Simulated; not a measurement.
The thorium ion Th63+, configuration [Ar] 3d9.

Method: scalar-relativistic Kohn-Sham, PBEsol, spin-polarised, spherical densities, finite nucleus; open shells are filled with parallel spins first (spin-orbit coupling, left out, can overturn this in heavy ions); Fermi nuclear charge, rms radius 5.7848 fm; computed with a radial shooting solver on a logarithmic mesh with Libxc functionals.

Energy parts (eV):
part                       energy
total                  -621078.25
kinetic                 736587.20
electron-nucleus      -1440540.73
Hartree                  90805.24
exchange-correlation     -7929.98

Orbitals (lengths in bohr, moments of r in powers of bohr; r(max) is where P^2 peaks):
1s up: occ. 1; eigenvalue (eV) -113981.6; r(max) 0.008455; <r> 0.01410; <r^2> 0.0002786; <r^4> 2.202e-07
1s down: occ. 1; eigenvalue (eV) -113981.5; r(max) 0.008455; <r> 0.01410; <r^2> 0.0002786; <r^4> 2.202e-07
2s up: occ. 1; eigenvalue (eV) -24392.63; r(max) 0.04990; <r> 0.05908; <r^2> 0.004151; <r^4> 0.00003007
2s down: occ. 1; eigenvalue (eV) -24387.53; r(max) 0.04990; <r> 0.05908; <r^2> 0.004150; <r^4> 0.00003005
2p up: occ. 3; eigenvalue (eV) -21091.85; r(max) 0.04234; <r> 0.05466; <r^2> 0.003659; <r^4> 0.00002661
2p down: occ. 3; eigenvalue (eV) -21087.48; r(max) 0.04234; <r> 0.05465; <r^2> 0.003658; <r^4> 0.00002659
3s up: occ. 1; eigenvalue (eV) -8861.627; r(max) 0.1394; <r> 0.1492; <r^2> 0.02543; <r^4> 0.0009612
3s down: occ. 1; eigenvalue (eV) -8855.536; r(max) 0.1394; <r> 0.1492; <r^2> 0.02544; <r^4> 0.0009622
3p up: occ. 3; eigenvalue (eV) -7925.670; r(max) 0.1408; <r> 0.1515; <r^2> 0.02657; <r^4> 0.001084
3p down: occ. 3; eigenvalue (eV) -7919.734; r(max) 0.1408; <r> 0.1515; <r^2> 0.02659; <r^4> 0.001086
3d up: occ. 5; eigenvalue (eV) -7138.890; r(max) 0.1141; <r> 0.1365; <r^2> 0.02161; <r^4> 0.0007880
3d down: occ. 4; eigenvalue (eV) -7131.548; r(max) 0.1142; <r> 0.1366; <r^2> 0.02163; <r^4> 0.0007896

The highest occupied level is 3d down at -7131.5 eV. The density falls to 0.001 e/bohr^3 at r = 0.52 bohr. Summed over all electrons, <r^2> = 0.4357 bohr^2, which gives a Langevin (diamagnetic) susceptibility term of -0.345 x 10^-6 cm^3/mol.

Run time: the run behind this took 0.13 s of wall time on one thread (processor not recorded).
